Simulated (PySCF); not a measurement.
**Relaxation of singlet IO₄⁻**

Method: PBE0/[I def2-SVPD with ECP28, O def2-SVPD], scalar-relativistic core potentials, density fitting, no spin–orbit coupling, PySCF. A (50,194) grid was used.

A start displaced from a saddle point along its imaginary mode, of D2d symmetry, held to at least that symmetry:

```xyz
5
charge -1 multiplicity 1, angstrom
I     0.0000    0.0000    0.0000
O     1.8623    0.0000   -0.1200
O     0.0000    1.8623    0.1200
O    -1.8623    0.0000   -0.1200
O     0.0000   -1.8623    0.1200
```

**Question.** What forces act on the atoms at the start (eV/Å)?

**Answer.** 
| atom | Fx | Fy | Fz |
| --- | --- | --- | --- |
| I1 | 0.00 | 0.00 | 0.00 |
| O2 | -0.17 | 0.00 | -0.35 |
| O3 | 0.00 | -0.17 | 0.35 |
| O4 | 0.17 | 0.00 | -0.35 |
| O5 | 0.00 | 0.17 | 0.35 |

**Question.** What does it relax to?

**Answer.** It ends at Td with I–O 1.821 Å (×4); O–I–O 109.5° (×6) (after a last refinement on a finer grid). A frequency run shows a minimum. Other isomers or separated fragments may lie lower.

**Question.** How much energy is released, and in how many steps?

**Answer.** 271.8 kJ/mol in 10 steps.

The relaxation took about 90 core-seconds on a shared host.
